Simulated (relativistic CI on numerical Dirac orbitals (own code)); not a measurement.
# Radial parameters of Ts³⁹⁺

Calculated at this level of theory: Dirac-Coulomb-Breit CI, separate exchange-only KLI orbitals for each configuration, QED by a radiative potential, unscaled Slater integrals (own radial code, finite nucleus).

Slater integrals F^k, G^k are unscaled and averaged over j, outside the closed core [Kr] 4d10 4f14; ζ comes from projecting the Hamiltonian with its Breit term on Σ l·s of the shell.

- 5s2 5p6 5d9 5f: ζ(5d) = 156340, F^2(5d,5f) = 200240, F^4(5d,5f) = 137340, G^1(5d,5f) = 245730, G^3(5d,5f) = 159210, G^5(5d,5f) = 117030, ζ(5f) = 29546 cm⁻¹; <r>(5d) = 0.4963, <r^2>(5d) = 0.2774, <r>(5f) = 0.5196, <r^2>(5f) = 0.3064 (bohr units).
- 5s2 5p6 5d9 6s: ζ(5d) = 157000, G^2(5d,6s) = 60959 cm⁻¹; <r>(5d) = 0.4955, <r^2>(5d) = 0.2766, <r>(6s) = 0.6862, <r^2>(6s) = 0.5233 (bohr units).
- 5s2 5p6 5d9 5g: ζ(5d) = 156270, F^2(5d,5g) = 201670, F^4(5d,5g) = 134730, G^2(5d,5g) = 167720, G^4(5d,5g) = 123090, G^6(5d,5g) = 94969, ζ(5g) = 3839.7 cm⁻¹; <r>(5d) = 0.4963, <r^2>(5d) = 0.2775, <r>(5g) = 0.5312, <r^2>(5g) = 0.316 (bohr units).

Averages of the first 8 configurations, taken without configuration mixing, which lowers the lowest level and can move excited configurations by several eV; other configurations of the list can lie among them:

```
  Configuration  Parity  States  Average energy above the lowest level (eV)
   5s2 5p6 5d10    even       1                                         0.0
 5s2 5p6 5d9 5f     odd     140                                       254.7
 5s2 5p6 5d9 6s    even      20                                       294.3
 5s2 5p6 5d9 5g    even     180                                       502.4
5s2 5p5 5d10 5f    even      84                                       590.3
 5s2 5p6 5d9 6p     odd      60                                       444.3
5s2 5p5 5d10 5g     odd     108                                       838.4
 5s 5p6 5d10 5f     odd      28                                       935.0
```

Cost: the calculation behind this took 1.1 s on one thread of Arm Neoverse N1. The host was shared with other jobs.
